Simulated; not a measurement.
Input (PBE0/STO-3G):

Input:
```yaml
crystal:
  periodic: [false, false, false]
  atoms:
    - {symbol: C, position_ang: [-0.43645437, 0.17143429, 0.12164125]}
    - {symbol: N, position_ang: [0.67544959, -0.26530887, -0.18824998]}
    - {symbol: H, position_ang: [-1.41011651, -0.44169056, 0.22509177]}
    - {symbol: H, position_ang: [-0.69930434, 1.27024694, 0.36281065]}
basis:
  gaussian:
    orbitals: STO-3G
hamiltonian:
  xc: {name: PBE0}
total_charge: -1
```

End of the output:

```
WARN dft: RAYON_NUM_THREADS=1 ignored (pool sized by the plan → 1); use --threads N
Functional definition: PBE0
integrals: 0.00 GiB planned
160 factors; integrals over basis functions are off by at most 2.2e-5 eV
mean field: 0.05 GiB planned
mean field evaluation 1: about -2514.7369 eV, gradient 3.1e1 eV
mean field evaluation 2: about -2509.5014 eV, gradient 5.5e1 eV
mean field evaluation 4: about -2517.3514 eV, gradient 9.1e-1 eV
mean field evaluation 8: about -2517.3333 eV, gradient 4.2e-3 eV
mean field -2517.33329239 eV, -92.5102921856 hartree, gradient 1.7e-5 eV, S^2 0.000000; 0 other end points of the search recorded, 0 dependent functions left out
reference -2517.33330015 eV, -92.5102924708 hartree; 8, 8 occupied and 4, 4 virtual orbitals, 160 factors
Total energy: -2517.33330015 eV, -92.5102924708 hartree
```
